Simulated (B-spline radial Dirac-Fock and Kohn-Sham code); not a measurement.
# No 4p1/2: cross section and angular parameters

System: the free nobelium atom, configuration 1s2 2s2 2p6 3s2 3p6 3d10 4s2 4p6 4d10 4f14 5s2 5p6 5d10 5f14 6s2 6p6 7s2; threshold 1875.6 eV (orbital energy of the model). Calculated with a radial finite-basis atomic code, using Dirac-Hartree-Slater photoionisation with a Latter tail; cross sections with all multipoles, angular parameters from the dipole term and its interference with E2.

```csv
hν (eV),σ (kb),β,γ,δ
2020,13.0,-0.330,-0.519,0.370
3460,10.2,1.300,0.907,0.008
4280,8.35,1.482,0.647,-0.012
5414.7,6.37,1.593,0.346,-0.019
6000,5.60,1.624,0.238,-0.020
8120,3.63,1.672,0.043,-0.019
8340,?,?,?,?
9251.7,2.93,1.678,0.024,-0.017
10100,2.53,1.678,0.033,-0.016
11200,2.12,1.675,0.066,-0.015
12000,1.88,1.672,0.101,-0.014
12400,1.78,1.670,0.121,-0.014
14000,1.43,1.660,0.216,-0.012
```

Q: Give the values at 8340 eV.

A: σ = 3.47 kb, β = 1.673, γ = 0.036, δ = -0.018.
